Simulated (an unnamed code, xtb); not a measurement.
## Ranking isomers of C3H10OSSi2

5 gas-phase structures of C3H10OSSi2, from a drawn sample of its isomers (lower ones may exist). Each was relaxed with GFN2-xTB; where two conformers were screened, the lower at r2SCAN-D4/def2-SVP is listed:

A. `O[Si@@H]1C[C@@H]([SiH3])CS1`, a singlet
B. `C=C(C)S[SiH2]O[SiH3]`, a singlet
C. `CS[Si@@H]1CC[SiH2]O1`, a singlet
D. `S[SiH2]O[SiH2]C1CC1`, a singlet
E. `CS[C@H]1C[SiH2]O[SiH2]1`, a singlet

**Question.** Make a reasoned guess at their ranking by r2SCAN-D4/def2-SVP single-point energy.

**Answer.** Calculated order at r2SCAN-D4/def2-SVP: C (0.000), D (0.917), A (1.031), E (1.113), B (1.242) eV.

Energies above the lowest of each column, in eV; the last columns are at B3LYP/def2-SVP geometries and were run for some of them only (a dash: not run or not comparable):

```csv
structure,GFN2-xTB,HF/STO-3G,r2SCAN-D4/def2-SVP,B3LYP/def2-SVP,CCSD(T)/def2-SVP + ΔMP2/def2-TZVPP
C,0.025,0.000,0.000,0.000,0.000
D,0.077,2.243,0.917,0.817,0.974
A,1.118,1.015,1.031,1.159,1.174
E,0.726,0.928,1.113,–,–
B,0.000,2.714,1.242,–,–
```

CCSD(T)/def2-SVP + ΔMP2/def2-TZVPP puts C lowest of those it was run on; GFN2-xTB picks B. Some further structures that were screened fall inside this span and aren't listed. Flexible structures stand in one conformer each, not always the lowest. Frequencies (GFN2-xTB) were run for A, C, D alone. The ΔMP2 step shifts differences by up to 0.198 eV, which makes them less sure. ΔMP2 is the change of the MP2 energy from the smaller to the larger basis.

Over these structures GFN2-xTB departs from r2SCAN-D4/def2-SVP by 0.456 eV on average once a common shift is removed. The r2SCAN-D4/def2-SVP energy: about 2.5 s on a shared host (unnamed code).

Hardware used for the timed runs behind this: 4 threads of Arm Neoverse V1. The machines were shared with other jobs. The unnamed code was a development build.
